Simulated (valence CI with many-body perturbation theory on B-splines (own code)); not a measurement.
# Level structure of Lr LXXI

Computed by valence CI with perturbative core correlation (CI+MBPT): five valence electrons over a frozen Dirac-Fock core [Ar] 3d10, radial functions for each j: 11 s, 11 p, 10 d, 8 f, 5 g, 2 h, with the one-electron correlation potential Σ1, the two-electron term Σ2, the three-electron term Σ3, Breit, model QED; selected CI, second order for the rest, scaled by the run's own slope (own B-spline code, finite nucleus).

No measured spectrum was set against this ion. As an estimate, large intervals hold to a few tenths of a per cent, small ones and those within an open d or f shell to about a per cent. Among the levels kept, up to 2200 cm⁻¹ of a level comes from second order outside the variational space, and about a tenth of that is noise between levels of different J, which matters for small intervals.

Levels 1 to 45 of 184, with energies above the lowest level, (4s^2 4p1/2^2 4p3/2) J=3/2. "Leading %" is the weight of the configuration and term that name the level; weights of strongly mixed levels are sums over their largest components and can fall short. In the jj column 3d3/2^4 stands for four electrons in 3d with j = 3/2. Lifetimes count E1, E2, E3, M1 and M2 decay at the calculated energies, and are blank where another channel may lead or the interval is too uncertain; long ones can be off by a factor of two.

```csv
No.,Configuration,Term,J,E (eV),Leading %,Lifetime,Leading jj
1,4s2 4p3,2P°,3/2,0.0,49,,4s^2 4p1/2^2 4p3/2 (100 %)
2,4s2 4p2 4d,2D,3/2,262.6,43,16.1 ps,4s^2 4p1/2^2 4d3/2 (100 %)
3,4s2 4p2 4d,2D,5/2,387.1,36,767 fs,4s^2 4p1/2^2 4d5/2 (100 %)
4,4s2 4p3,4S°,3/2,571.2,55,590 ps,4s^2 4p1/2 4p3/2^2 (100 %)
5,4s2 4p3,2D°,5/2,579.1,99,1.53 ns,4s^2 4p1/2 4p3/2^2 (99 %)
6,4s2 4p3,2P°,1/2,590.4,99,912 ps,4s^2 4p1/2 4p3/2^2 (99 %)
7,4s2 4p2 4f,2F°,5/2,670.7,41,941 fs,4s^2 4p1/2^2 4f5/2 (99 %)
8,4s2 4p2 4f,2F°,7/2,709.6,37,1.81 ps,4s^2 4p1/2^2 4f7/2 (100 %)
9,4s 4p4,4P,5/2,756.0,67,468 fs,4s 4p1/2^2 4p3/2^2 (97 %)
10,4s 4p4,2S,1/2,780.6,62,190 fs,4s 4p1/2^2 4p3/2^2 (94 %)
11,4s 4p4,2P,3/2,782.3,47,103 fs,4s 4p1/2^2 4p3/2^2 (89 %)
12,4s2 4p2 4d,4F,5/2,831.7,46,22.0 ps,4s^2 4p1/2 4p3/2 4d3/2 (99 %)
13,4s2 4p2 4d,4F,3/2,833.3,40,1.02 ps,4s^2 4p1/2 4p3/2 4d3/2 (98 %)
14,4s2 4p2 4d,4D,1/2,833.3,80,22.6 ps,4s^2 4p1/2 4p3/2 4d3/2 (99 %)
15,4s2 4p2 4d,2G,7/2,840.5,56,89.9 ps,4s^2 4p1/2 4p3/2 4d3/2 (99 %)
16,4s2 4p2 4d,2D,5/2,864.4,38,52.3 fs,4s^2 4p1/2 4p3/2 4d3/2 (98 %)
17,4s2 4p2 4d,2D,3/2,868.5,35,35.5 fs,4s^2 4p1/2 4p3/2 4d3/2 (91 %)
18,4s2 4p2 4d,2P,1/2,869.5,39,45.2 fs,4s^2 4p1/2 4p3/2 4d3/2 (95 %)
19,4s2 4p2 4d,4D,7/2,943.6,48,244 ps,4s^2 4p1/2 4p3/2 4d5/2 (100 %)
20,4s2 4p2 4d,2G,9/2,953.1,65,3.05 ns,4s^2 4p1/2 4p3/2 4d5/2 (100 %)
21,4s2 4p2 4d,2P,3/2,955.2,48,1.02 ps,4s^2 4p1/2 4p3/2 4d5/2 (99 %)
22,4s2 4p2 4d,2F,5/2,958.2,39,1.07 ps,4s^2 4p1/2 4p3/2 4d5/2 (99 %)
23,4s2 4p2 4d,4P,5/2,972.7,41,343 fs,4s^2 4p1/2 4p3/2 4d5/2 (98 %)
24,4s2 4p2 4d,2F,7/2,975.6,67,424 fs,4s^2 4p1/2 4p3/2 4d5/2 (99 %)
25,4s2 4p2 4d,2D,3/2,979.7,60,627 fs,4s^2 4p1/2 4p3/2 4d5/2 (99 %)
26,4s2 4p2 4d,2P,1/2,981.6,55,511 fs,4s^2 4p1/2 4p3/2 4d5/2 (98 %)
27,4s 4p3 4d,4D°,5/2,1015.4,29,6.31 ps,4s 4p1/2^2 4p3/2 4d3/2 (98 %)
28,4s 4p3 4d,4D°,3/2,1016.3,29,1.99 ps,4s 4p1/2^2 4p3/2 4d3/2 (98 %)
29,4s 4p3 4d,4P°,1/2,1016.9,48,8.33 ps,4s 4p1/2^2 4p3/2 4d3/2 (99 %)
30,4s 4p3 4d,2F°,7/2,1024.3,26,6.18 ps,4s 4p1/2^2 4p3/2 4d3/2 (97 %)
31,4s 4p3 4d,2D°,3/2,1039.0,34,187 fs,4s 4p1/2^2 4p3/2 4d3/2 (92 %)
32,4s 4p3 4d,2F°,5/2,1046.5,35,93.6 fs,4s 4p1/2^2 4p3/2 4d3/2 (95 %)
33,4s 4p3 4d,4D°,1/2,1047.7,45,115 fs,4s 4p1/2^2 4p3/2 4d3/2 (95 %)
34,4s2 4p 4d2,4G°,5/2,1100.8,48,130 fs,4s^2 4p1/2 4d3/2^2 (95 %)
35,4s 4p3 4d,4F°,9/2,1125.2,51,14.1 ps,4s 4p1/2^2 4p3/2 4d5/2 (98 %)
36,4s2 4p 4d2,2P°,1/2,1130.5,47,54.3 fs,4s^2 4p1/2 4d3/2^2 (95 %)
37,4s2 4p 4d2,2D°,3/2,1137.4,39,30.0 fs,4s^2 4p1/2 4d3/2^2 (92 %)
38,4s 4p3 4d,2D°,5/2,1140.7,29,417 fs,4s 4p1/2^2 4p3/2 4d5/2 (98 %)
39,4s 4p3 4d,4D°,7/2,1148.2,31,537 fs,4s 4p1/2^2 4p3/2 4d5/2 (96 %)
40,4s 4p3 4d,2D°,3/2,1150.8,36,302 fs,4s 4p1/2^2 4p3/2 4d5/2 (92 %)
41,4s 4p3 4d,4D°,7/2,1158.6,32,132 fs,4s 4p1/2^2 4p3/2 4d5/2 (93 %)
42,4s2 4p3,2P°,3/2,1162.8,50,27.6 ps,4s^2 4p3/2^3 (97 %)
43,4s 4p3 4d,2P°,1/2,1167.3,49,595 fs,4s 4p1/2^2 4p3/2 4d5/2 (98 %)
44,4s 4p3 4d,2P°,3/2,1170.9,31,132 fs,4s 4p1/2^2 4p3/2 4d5/2 (93 %)
45,4s 4p3 4d,2D°,5/2,1174.7,34,129 fs,4s 4p1/2^2 4p3/2 4d5/2 (92 %)
```

The ionisation energy to 4s2 4p2 3P_0 of the next ion comes out as 5252.1 eV (NIST: 5250 ± 60 eV (theoretical)). All 184 levels together are meant to be complete up to 1689.9 eV.

Timing: the calculation behind this took 5.4 min on one thread of Arm Neoverse V1. The host was shared, so the time is rough.
